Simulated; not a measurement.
Molecular dynamics of C₃H₉NSi

Input file:

```yaml
crystal:
  periodic: [false, false, false]
  atoms:
    - { symbol: C, position_ang: [-1.845866, 0.493575, -0.562088] }
    - { symbol: "N", position_ang: [-0.5124, 0.19038, -0.072402] }
    - { symbol: C, position_ang: [0.390893, -0.80993, -0.713168] }
    - { symbol: C, position_ang: [1.631035, -0.661118, 0.249356] }
    - { symbol: Si, position_ang: [0.625382, 0.700624, 1.225582] }
    - { symbol: H, position_ang: [-1.832746, 0.898645, -1.597975] }
    - { symbol: H, position_ang: [-2.31655, 1.251853, 0.086464] }
    - { symbol: H, position_ang: [-2.503878, -0.402769, -0.561824] }
    - { symbol: H, position_ang: [0.635415, -0.552035, -1.766336] }
    - { symbol: H, position_ang: [-0.036724, -1.835645, -0.707425] }
    - { symbol: H, position_ang: [1.862401, -1.572059, 0.822463] }
    - { symbol: H, position_ang: [2.544275, -0.303121, -0.250144] }
    - { symbol: H, position_ang: [1.131065, 2.144931, 1.202708] }
    - { symbol: H, position_ang: [0.214699, 0.427471, 2.67369] }
basis:
  gaussian: { orbitals: "6-31G" }
hamiltonian:
  xc: revpbe
md:
  timestep: 3.0
  n_steps: 120
  ensemble: nvt_nose_hoover
  temperature: 300.0
  initial_velocities: maxwell_boltzmann
  seed: 250425
  nose_hoover: { tau: 300.0, chain_length: 5 }
scf:
  lower_state_search: "off"
```

Run as:

```bash
$ dft run input.yaml --threads 1 --pin off --max-ram 2048MiB --backend cpu --events-out ev --progress --plain --runs-dir out
```

It starts from a relaxed structure.

Output, in part (one step line in 5, the closing report, with atoms numbered from 0):

```
md step     0: t =     0.00 fs  T =   300.0 K  F+E_penalty+E_count = -12619.25936316 eV  E_kin = 0.465336 eV  conserved = -12618.79402716 eV  (15 SCF iters)
md step     5: t =    15.00 fs  T =   251.6 K  F+E_penalty+E_count = -12618.27376026 eV  E_kin = 0.390217 eV  conserved = -12617.88381459 eV  (18 SCF iters)
md step    10: t =    30.00 fs  T =   907.7 K  F+E_penalty+E_count = -12617.49068701 eV  E_kin = 1.407918 eV  conserved = -12616.08390769 eV  (24 SCF iters)
md step    15: t =    45.00 fs  T = 82777.3 K  F+E_penalty+E_count = -12607.10906896 eV  E_kin = 128.397460 eV  conserved = -12462.13282066 eV  (32 SCF iters)
md step    20: t =    60.00 fs  T = 52937.1 K  F+E_penalty+E_count = -12594.81817738 eV  E_kin = 82.111787 eV  conserved = -12434.94236574 eV  (52 SCF iters)
md step    25: t =    75.00 fs  T = 42659.4 K  F+E_penalty+E_count = -12593.28869985 eV  E_kin = 66.169924 eV  conserved = -12410.99928309 eV  (41 SCF iters)
md step    30: t =    90.00 fs  T = 26249.6 K  F+E_penalty+E_count = -12589.07919546 eV  E_kin = 40.716212 eV  conserved = -12407.18306404 eV  (49 SCF iters)
md step    35: t =   105.00 fs  T = 392728.9 K  F+E_penalty+E_count = -12557.33306760 eV  E_kin = 609.169617 eV  conserved = -11648.96065133 eV  (217 SCF iters)
md step    40: t =   120.00 fs  T = 221108.7 K  F+E_penalty+E_count = -12579.22724895 eV  E_kin = 342.966072 eV  conserved = -10568.40803059 eV  (54 SCF iters)
md step    45: t =   135.00 fs  T = 76931.8 K  F+E_penalty+E_count = -12581.37215622 eV  E_kin = 119.330430 eV  conserved = -10568.07104725 eV  (55 SCF iters)
md step    50: t =   150.00 fs  T = 36229.4 K  F+E_penalty+E_count = -12580.50007249 eV  E_kin = 56.196094 eV  conserved = -10568.34162592 eV  (144 SCF iters)
md step    55: t =   165.00 fs  T = 24884.5 K  F+E_penalty+E_count = -12576.46679184 eV  E_kin = 38.598862 eV  conserved = -10552.93967100 eV  (119 SCF iters)
md step    60: t =   180.00 fs  T = 15413.4 K  F+E_penalty+E_count = -12576.78395238 eV  E_kin = 23.908070 eV  conserved = -10552.99340051 eV  (261 SCF iters)
md step    65: t =   195.00 fs  T = 10289.5 K  F+E_penalty+E_count = -12576.77126396 eV  E_kin = 15.960256 eV  conserved = -10552.99738201 eV  (74 SCF iters)
md step    70: t =   210.00 fs  T =  7184.4 K  F+E_penalty+E_count = -12576.62395752 eV  E_kin = 11.143809 eV  conserved = -10553.01176901 eV  (67 SCF iters)
md step    75: t =   225.00 fs  T =  5501.2 K  F+E_penalty+E_count = -12576.97136228 eV  E_kin = 8.533038 eV  conserved = -10553.05796101 eV  (81 SCF iters)
md step    80: t =   240.00 fs  T =  4298.6 K  F+E_penalty+E_count = -12577.11296640 eV  E_kin = 6.667630 eV  conserved = -10553.06780882 eV  (87 SCF iters)
md step    85: t =   255.00 fs  T =  3472.8 K  F+E_penalty+E_count = -12577.23953098 eV  E_kin = 5.386672 eV  conserved = -10553.04378339 eV  (64 SCF iters)
md step    90: t =   270.00 fs  T =  2975.1 K  F+E_penalty+E_count = -12577.57589789 eV  E_kin = 4.614741 eV  conserved = -10553.06062644 eV  (65 SCF iters)
md step    95: t =   285.00 fs  T =  3390.7 K  F+E_penalty+E_count = -12579.09252427 eV  E_kin = 5.259413 eV  conserved = -10552.98038087 eV  (116 SCF iters)
md step   100: t =   300.00 fs  T =  3824.0 K  F+E_penalty+E_count = -12579.87767626 eV  E_kin = 5.931523 eV  conserved = -10551.77857758 eV  (214 SCF iters)
md step   105: t =   315.00 fs  T =  1603.9 K  F+E_penalty+E_count = -12577.30754325 eV  E_kin = 2.487877 eV  conserved = -10551.81611647 eV  (89 SCF iters)
md step   110: t =   330.00 fs  T =  2515.9 K  F+E_penalty+E_count = -12579.34778722 eV  E_kin = 3.902516 eV  conserved = -10551.92717429 eV  (97 SCF iters)
md step   115: t =   345.00 fs  T =  5987.4 K  F+E_penalty+E_count = -12581.17787994 eV  E_kin = 9.287170 eV  conserved = -10547.37945209 eV  (93 SCF iters)
md step   120: t =   360.00 fs  T =  2021.5 K  F+E_penalty+E_count = -12576.27665102 eV  E_kin = 3.135551 eV  conserved = -10547.58580391 eV  (267 SCF iters)
Total energy: -12576.27682977 eV, -462.1696489874 hartree
Atom 0 at    -1.608614     0.278812     1.255953 Å, force    -3.616713    -1.909260    -1.789663 eV/Å
Atom 1 at    -1.786770    -0.836909     1.900760 Å, force     2.811316     3.287613    -1.054957 eV/Å
Atom 2 at     0.046998    -1.840510     2.988050 Å, force    -1.583099     0.742915    -0.860718 eV/Å
Atom 3 at    -2.382286     1.141118    -0.062559 Å, force     2.400740    -2.116991     3.707919 eV/Å
Atom 4 at     2.342125     2.929965     3.127731 Å, force    -0.860702     0.255139    -0.124590 eV/Å
Atom 5 at    -6.988023     5.597815   -30.984988 Å, force     0.000006    -0.000017     0.000003 eV/Å
Atom 6 at   -11.835116    21.300748     4.981123 Å, force     0.000014    -0.000022    -0.000000 eV/Å
Atom 7 at   -26.153397   -20.980035    12.808721 Å, force     0.000009     0.000004    -0.000004 eV/Å
Atom 8 at   -25.674552   -39.256727  -158.590327 Å, force     0.000001     0.000001    -0.000000 eV/Å
Atom 9 at    -9.166921    15.748727   -26.660901 Å, force     0.000002     0.000009     0.000013 eV/Å
Atom 10 at    19.130261   -60.394426    37.800394 Å, force     0.000001     0.000002    -0.000001 eV/Å
Atom 11 at    76.854461    17.031139    12.601524 Å, force    -0.000001     0.000001     0.000001 eV/Å
Atom 12 at     0.917800     3.396178     3.741361 Å, force     0.484826    -0.143686     0.175690 eV/Å
Atom 13 at     1.581959     3.139019     1.739084 Å, force     0.363600    -0.115710    -0.053692 eV/Å
Dipole moment:    -0.075219     0.649600     1.877114 e Å
```

All steps were run. The conserved energy changed by up to 150000 meV per atom, so the integration failed: the time step of 3 fs is too long for the fastest motions that this run met, and the later frames carry no physical meaning.

Parted: C1–H6 1.11 → 33.12 Å, C1–H7 1.10 → 23.67 Å, C1–H8 1.11 → 34.47 Å, N2–C3 1.49 → 2.36 Å, N2–Si5 1.80 → 5.72 Å, C3–C4 1.58 → 4.91 Å. Joined: C1–C4 3.75 → 1.76 Å. It ends as C + C2N + H + H + H + H + H + H + H + H2Si. Pairs count as bonded within 1.25 times the sum of covalent radii (0.12 Å more for H–H).

Last frame:

```xyz
14
Properties=species:S:1:pos:R:3
C -1.609 0.279 1.256
N -1.787 -0.837 1.901
C 0.047 -1.841 2.988
C -2.382 1.141 -0.063
Si 2.342 2.930 3.128
H -6.988 5.598 -30.985
H -11.835 21.301 4.981
H -26.153 -20.980 12.809
H -25.675 -39.257 -158.590
H -9.167 15.749 -26.661
H 19.130 -60.394 37.800
H 76.855 17.031 12.601
H 0.918 3.396 3.741
H 1.582 3.139 1.739
```

Run time: 4.3 min on 1 CPU thread of a shared host.
